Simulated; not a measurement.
One start relaxed at several levels (unnamed code in def2-TZVP with def2 ECPs; correlated levels with the program's default frozen cores; the program runs unrestricted): [RbCl]+, multiplicity 2.

```xyz
2

Rb    -0.8526    -0.7308    -0.7902
Cl     0.8526     0.7308     0.7902
```
Charge +1, spin multiplicity 2.

CCSD(T) started from a stationary point reached with PBE0/def2-TZVP with def2 ECPs. Bonds are judged by distance (1.2 times the sum of covalent radii, 1.32 for bridging hydrogen, 1.5 where pieces are held stiffly; atoms across a flat four-ring of two O, N, S or halogen bridges, and doubly bridged s-block atoms, are not joined).

The multiplicity alone is fixed; the levels may sit in different spatial states.

```csv
level,first stationary point,lowering from it (kcal/mol),final structure,point group,Cl–Rb bonds (Å),lowest mode (cm⁻¹),"rough cost (core-s, shared machine)"
PBE,minimum,0.0,same bonds,C∞v,3.508,72,60
r2SCAN,minimum,0.0,same bonds,C∞v,3.513,70,200
B3LYP (VWN5),minimum,0.0,same bonds,C∞v,3.550,66,70
PBE0,minimum,0.0,same bonds,C∞v,3.505,70,70
CCSD(T),minimum,0.0,same bonds,C∞v,3.544,67,400 (from a pre-relaxed start)
```

No other multiplicity that converged ends lower. Spin–orbit coupling is left out, which matters for heavy atoms.
PBE, B3LYP (VWN5), PBE0: At the end point <S²> = 0.75.
r2SCAN: At the end point <S²> = 0.76.
CCSD(T): At the end point <S²> of the reference = 0.76.
CCSD(T): Frozen orbitals beyond the core potentials: 5.
